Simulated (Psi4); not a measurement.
H9Si5, charge -1, singlet, geometry from GFN2-xTB of the parent state (a state made from the parent by changing its charge) (a gas-phase anion, which may not be bound at this level); PBE/STO-3G in Psi4 1.11.

Psi4 was given this input:
```
memory 2 GB

molecule {
-1 1
  Si    0.22496068    1.95440188   -0.01027980
  Si    1.88800118    0.44842216    0.55798722
  Si    0.94515537   -1.67383499    0.29088219
  Si   -1.27426537   -1.42182704   -0.36648372
  Si   -1.75058991    0.86157224   -0.51971999
  H     0.07045402    3.07203494    0.93982683
  H     2.47985432    0.61277713    1.89442217
  H     3.04627284    0.62184605   -0.33380809
  H     1.70712927   -2.45744605   -0.68791237
  H     1.04860490   -2.46514999    1.52306830
  H    -1.53179502   -2.08967682   -1.64724305
  H    -2.18526124   -2.09795509    0.56523578
  H    -2.18131473    1.21542148   -1.88215708
  H    -2.91961163    1.22586879    0.29516486
}

set basis sto-3g

energy('pbe')
print_variables()
```

Question: Write the output that Psi4 gives for this input, abridged.

Answer: 
```
   => Loading Basis Set <=

    Name: STO-3G
    Role: ORBITAL
    Keyword: BASIS

         ---------------------------------------------------------
                                   SCF
               by Justin Turney, Rob Parrish, Andy Simmonett
                          and Daniel G. A. Smith
                              RKS Reference
         ---------------------------------------------------------

  ==> Geometry <==

    Molecular point group: c1
    Full point group: C1

    Geometry (in Angstrom), charge = -1, multiplicity = 1:

       Center              X                  Y                   Z               Mass
    ------------   -----------------  -----------------  -----------------  -----------------
         SI           0.221864068133     1.938693106666    -0.005847035574    27.976926534650
         SI           1.884904568133     0.432713386666     0.562419984426    27.976926534650
         SI           0.942058758133    -1.689543763334     0.295314954426    27.976926534650
         SI          -1.277361981867    -1.437535813334    -0.362050955574    27.976926534650
         SI          -1.753686521867     0.845863466666    -0.515287225574    27.976926534650
         H            0.067357408133     3.056326166666     0.944259594426     1.007825032230
         H            2.476757708133     0.597068356666     1.898854934426     1.007825032230
         H            3.043176228133     0.606137276666    -0.329375325574     1.007825032230
         H            1.704032658133    -2.473154823334    -0.683479605574     1.007825032230
         H            1.045508288133    -2.480858763334     1.527501064426     1.007825032230
         H           -1.534891631867    -2.105385593334    -1.642810285574     1.007825032230
         H           -2.188357851867    -2.113663863334     0.569668544426     1.007825032230
         H           -2.184411341867     1.199712706666    -1.877724315574     1.007825032230
         H           -2.922708241867     1.210160016666     0.299597624426     1.007825032230

  Running in c1 symmetry.

  Rotational constants: A =      0.05371  B =      0.05044  C =      0.02698 [cm^-1]
  Rotational constants: A =   1610.11170  B =   1512.11950  C =    808.74989 [MHz]
  Nuclear repulsion =  480.411803250522610

  Charge       = -1
  Multiplicity = 1
  Electrons    = 80
  Nalpha       = 40
  Nbeta        = 40

  ==> Algorithm <==

  SCF Algorithm Type is DF.
  DIIS enabled.
  MOM disabled.
  Fractional occupation disabled.
[...]
   @DF-RKS iter   4: -1435.14656779396023   -2.64203e-02   1.03750e-03 DIIS/ADIIS
   @DF-RKS iter   5: -1435.15031416264355   -3.74637e-03   2.48777e-04 DIIS/ADIIS
   @DF-RKS iter   6: -1435.15047866374289   -1.64501e-04   1.02368e-04 DIIS/ADIIS
   @DF-RKS iter   7: -1435.15050839457740   -2.97308e-05   1.39698e-05 DIIS
   @DF-RKS iter   8: -1435.15050898503091   -5.90454e-07   1.97964e-06 DIIS
   @DF-RKS iter   9: -1435.15050900116421   -1.61333e-08   2.64793e-07 DIIS
  Energy and wave function converged.

  ==> Post-Iterations <==

   Electrons on quadrature grid:
      Ntotal   =   79.9999646642 ; deviation = -3.534e-05

    Orbital Energies [Eh]
    ---------------------

    Doubly Occupied:

[...]
      40A      0.262909

    Virtual:

[...]
    Final Occupation by Irrep:
              A
    DOCC [    40 ]
    NA   [    40 ]
    NB   [    40 ]

  @DF-RKS Final Energy: -1435.15050900116421

   => Energetics <=

    Nuclear Repulsion Energy =            480.4118032505226097
    One-Electron Energy =               -2974.3910823643827825
    Two-Electron Energy =                1166.6347811039017870
    DFT Exchange-Correlation Energy =    -107.8060109912058095
    Empirical Dispersion Energy =           0.0000000000000000
    VV10 Nonlocal Energy =                  0.0000000000000000
    Total Energy =                      -1435.1505090011642096

Computation Completed

Properties will be evaluated at   0.000000,   0.000000,   0.000000 [a0]

Properties computed using the SCF density matrix

 Multipole Moments:

 ------------------------------------------------------------------------------------
     Multipole            Electronic (a.u.)      Nuclear  (a.u.)        Total (a.u.)
 ------------------------------------------------------------------------------------

 L = 1.  Multiply by 2.5417464519 to convert [e a0] to [Debye]
 Dipole X            :          0.1932632           -0.4622881           -0.2690248
 Dipole Y            :          0.5761391           -2.3451372           -1.7689981
 Dipole Z            :         -0.4316329            0.6617601            0.2301271
 Magnitude           :                                                    1.8040751

 ------------------------------------------------------------------------------------

  Variable Map:
  ----------------------------------------------------------------------------
[...]
  Array Variable Map:
  ----------------------------------------------------------------------------
[...]
[...]
```
